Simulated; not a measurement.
Results of a calculation; reference values are marked as such.
Problem. The mean radii <r> (bohr) of the occupied orbitals of an atom or ion are listed with their occupations. Level of theory: scalar-relativistic Kohn-Sham, exchange-only LDA, spin-polarised, spherical densities, point nucleus (a radial shooting solver on a logarithmic mesh with Libxc functionals).

| orbital | occ. | <r> |
|---|---|---|
| 1s up | 1 | 0.01383 |
| 1s down | 1 | 0.01382 |
| 2s up | 1 | 0.05641 |
| 2s down | 1 | 0.05645 |
| 2p up | 1 | 0.05181 |

Name the element and its charge. Open shells, if any, are filled with parallel spins first.

Solution. Z = 91, protactinium, charge +86: Pa86+ in [He] 2s2 2p1. The 1s radius gives Z: for a bare nucleus <r> = (2 gamma + 1)/(2Z) with gamma = sqrt(1 - (Z/c)^2), 0.01371 bohr for Z = 91, and screening makes it slightly larger (0.01383 here). The occupations add up to 5, and the charge is Z minus that.

Timing: the calculation behind this took 0.07 s (wall time) on one thread (processor not recorded).
